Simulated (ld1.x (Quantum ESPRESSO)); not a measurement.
**hydrogen PAW: all-electron and pseudo phase curves**

```json
{
  "Element": "H (Z = 1)",
  "Generator": "ld1.x (Quantum ESPRESSO) 7.5",
  "Type": "PAW",
  "Functional": "LDA (PZ)",
  "Relativity": "scalar-relativistic",
  "Frozen core": "none",
  "Valence charge": "1",
  "Reference configuration": "1s1",
  "Partial waves": "1s (bound): rcut 1.50, rcutus 1.65 bohr; 1s channel at -0.15 Ry: rcut 1.50, rcutus 1.65 bohr; 2p channel at 0.35 Ry: rcut 1.30, rcutus 1.70 bohr; 2p channel at 1 Ry: rcut 1.30, rcutus 1.70 bohr",
  "Local potential": "all-electron potential smoothed inside 1.35 bohr (lloc = -1)",
  "Core correction": "none",
  "Augmentation charge": "BESSEL, radius 0.90 bohr"
}
```

The phase is arctan(r·u′/u) with u = r·R(r), unwrapped; energies in Ry, scanned from -2 to 5 Ry. A pole is an energy at which the radial function vanishes at the test radius. The pseudo phase is shifted by a multiple of π to meet the all-electron one at the reference energy, and phase errors are pseudo minus all-electron; the curves can meet again beyond the range given. Levels narrower than the energy grid can be missing from the lists of poles.

```tsv
channel	radius (bohr)	reference energy (Ry)	poles, all-electron	poles, pseudo	unbroken range about the reference energy with phases within 0.05 rad	phase error 1 Ry above the reference energy (rad)
s	1.86	-0.47	0.59	0.59	below 3.4	+0.000
p	1.86	0.35	4.47	4.47	the whole range	-0.000
```

Phases in the s channel:

| E (Ry) | all-electron | pseudo |
| --- | --- | --- |
| -2.00 | 1.093 | 1.093 |
| -1.52 | 0.957 | 0.958 |
| -1.04 | 0.628 | 0.628 |
| -0.56 | -0.351 | -0.351 |
| -0.08 | -1.215 | -1.215 |
| 0.40 | -1.507 | -1.507 |
| 0.88 | -1.648 | -1.648 |
| 1.36 | -1.747 | -1.747 |
| 1.84 | -1.840 | -1.838 |
| 2.32 | -1.948 | -1.944 |
| 2.80 | -2.105 | -2.093 |
| 3.28 | -2.377 | -2.343 |
| 3.76 | -2.901 | -2.809 |
| 4.24 | -3.607 | -3.482 |
| 4.72 | -4.067 | -3.978 |

Timing: the calculation behind this needed 2.2 s of wall time on one thread (processor not recorded).
